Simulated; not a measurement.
Results of a calculation; reference values are marked as such.
No51+, configuration [Kr] 4d10 4f5. Code: a radial shooting solver on a logarithmic mesh with Libxc functionals. Model: scalar-relativistic Kohn-Sham, PBEsol, spin-unpolarised, spherical densities, finite nucleus; Fermi nuclear charge, rms radius 5.9 fm (estimated from 0.836 A^(1/3) + 0.57 fm).

Normalised radial functions P(r) = r R(r), r in bohr:

```
   r/bohr * 3d (the largest magnitude, 2.97, reaches the edge; | marks zero)
 0.001624 *
 0.002064 *
 0.002624 *
 0.003336 *
  0.00424 *
 0.005348 *
 0.006798 *
 0.008642 |*
  0.01099 | *
  0.01397 |  *
  0.01775 |    *
  0.02239 |       *
  0.02846 |            *
  0.03618 |                   *
    0.046 |                            *
  0.05848 |                                       *
  0.07434 |                                                 *
   0.0945 |                                                      *
   0.1192 |                                                    *
   0.1515 |                                          *
   0.1926 |                           *
   0.2448 |             *
   0.3113 |    *
   0.3957 |*
    0.499 *
   0.6344 *
   0.8064 *
```

3d: eigenvalue -7182.0 eV, 0 radial nodes, <r> = 0.121 bohr, 90 % of the charge inside 0.186 bohr.

Cost: the calculation behind this took 0.15 s of wall time on one thread (processor not recorded).
